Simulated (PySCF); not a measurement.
C$_{2}$H$_{2}$F$_{2}$, triplet, at a GFN2-xTB geometry (a higher spin typed on purpose: for a closed-shell molecule this is an excited state).

Input for PySCF:
```python
from pyscf import gto, scf, dft, solvent

mol = gto.M(
    atom='''
C     1.412022   -0.247195   -0.034936
C    -0.001071   -0.148056    0.202880
F    -0.856069   -0.707634   -0.678714
F    -0.519529    1.034776    0.594627
H     1.882246    0.267045   -0.862888
H     2.032432   -0.839814    0.612017
''',
    basis='6-31+g*',
    charge=0,
    spin=2,
    verbose=3,
)

mf = dft.UKS(mol)
mf.xc = 'pbe'
mf = mf.PCM()
mf.with_solvent.method = 'IEF-PCM'
mf.with_solvent.eps = 46.826
mf.kernel()
```

Task: What does this run give for the nuclear repulsion energy, HOMO energy, number of basis functions, total energy, dipole moment?

Result: 
The nuclear repulsion energy comes out as 114.3720 Eh and the HOMO energy comes out as -4.77 eV. The number of basis functions comes out as 76. The total energy is -276.6943 Eh and the dipole moment comes out as 2.55 D.

These values belong to the state on which the SCF converged, which isn't shown to be the lowest.
